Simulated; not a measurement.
Question: Predict a relaxed structure of W(C6H5iPr)(CO)3 (C₁₂H₁₂O₃W), charge 0, singlet, at PBE-D4/def2-SVP.

Answer: 
```xyz
28

C     0.526   -0.481    0.054
C     0.427   -1.635   -0.932
C     1.575   -2.628   -0.669
C    -0.934   -2.338   -0.937
C     1.463    0.586   -0.211
C     1.611    1.664    0.702
C     0.878    1.682    1.936
C    -0.045    0.635    2.199
C    -0.197   -0.461    1.282
C    -2.555    1.792    0.737
C    -1.398    1.180   -1.683
C    -0.695    3.496   -0.369
O    -3.649    1.887    1.143
O    -1.776    0.880   -2.751
O    -0.656    4.635   -0.636
W    -0.676    1.569    0.125
H     0.582   -1.191   -1.940
H     1.571   -3.438   -1.426
H     1.469   -3.096    0.332
H     2.566   -2.131   -0.706
H    -1.120   -2.886    0.010
H    -0.972   -3.085   -1.754
H    -1.762   -1.618   -1.091
H     2.029    0.584   -1.153
H     2.299    2.488    0.464
H     0.995    2.515    2.641
H    -0.644    0.654    3.120
H    -0.912   -1.261    1.514
```
The metal has 9 neighbours: C 2.38 Å, C 2.38 Å, C 2.36 Å, C 2.39 Å, C 2.36 Å, C 2.38 Å, C 1.99 Å, C 1.99 Å, C 1.99 Å. This is one stationary point.

In the def2 sets W takes a core potential; there is no spin–orbit coupling. Another isomer (singlet) lies 0.36 eV lower at PBE0-D4/def2-TZVP; other spin states weren't run for this one.

The PBE-D4/def2-SVP relaxation behind this (28 atoms in its input) took 62 s of wall time on one NVIDIA H100 GPU, with 2 threads of AMD EPYC 7R13. The command was `dft run in.yaml --threads 2 --pin off --events-out ev --progress --plain --max-ram 22528MiB --backend cuda --devices 0, --max-vram 18GiB`. The host and GPU were shared with other jobs. The program was a development build.
